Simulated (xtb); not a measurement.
(3E)-penta-1,3-diene (C5H8), SMILES C=C/C=C/C. All values are semi-empirical tight-binding results from xtb (GFN2-xTB unless named), good for trends rather than for accurate numbers. Geometry: GFN2-xTB. Other conformers were not sampled.

Optimised geometry:

```xyz
13

C      0.2604     2.5013     0.0000
C     -0.3993     1.3475     0.0000
C      0.2430     0.0533     0.0000
C     -0.4185    -1.1027     0.0000
C      0.2214    -2.4475     0.0000
H      1.3378     2.5343     0.0000
H     -0.2473     3.4505     0.0000
H     -1.4821     1.3414     0.0000
H      1.3258     0.0556     0.0000
H     -1.5017    -1.1002     0.0000
H     -0.0897    -3.0133    -0.8786
H      1.3057    -2.3661     0.0000
H     -0.0897    -3.0133     0.8786
```

- point group as xtb finds it: Cs
- orbital gap: 3.68 eV
- dipole moment: 0.71 D
- zero-point energy: 69.4 kcal/mol
- G − E(el) at 298.15 K (modified RRHO): 51.2 kcal/mol
- static polarisability (D4 model): 61.9 bohr³
- solvation energy, GFN2-xTB/ALPB(water): -0.7 kcal/mol
- solvation energy, GFN2-xTB/ALPB(dmso): -4.6 kcal/mol

Computed IR lines (harmonic; lines under 4 % of the strongest left out, lines within 3 cm⁻¹ merged):
ν (cm⁻¹): 880 (w), 924 (w), 986 (w), 1025 (w), 1040 (w), 1122 (w), 1240 (w), 1484 (w), 1691 (m), 2989 (m), 3006 (m), 3047 (w), 3062 (vs), 3099 (m), 3128 (m) (against the strongest line: vs over 80 %, s over 45 %, m over 15 %, w over 4 %, vw less)

### Question
Give the atomic charges and the Wiberg bond orders between heavy atoms. (An estimate is asked for; the answer gives what the named calculation found.)

### Answer
charges (e) C1 -0.09, C2 -0.03, C3 -0.04, C4 -0.03, C5 -0.10, H6 0.04, H7 0.03, H8 0.03, H9 0.03, H10 0.03, H11 0.05, H12 0.04, H13 0.05. Bond orders C1–C2 1.88, C2–C3 1.12, C3–C4 1.83, C4–C5 1.05.
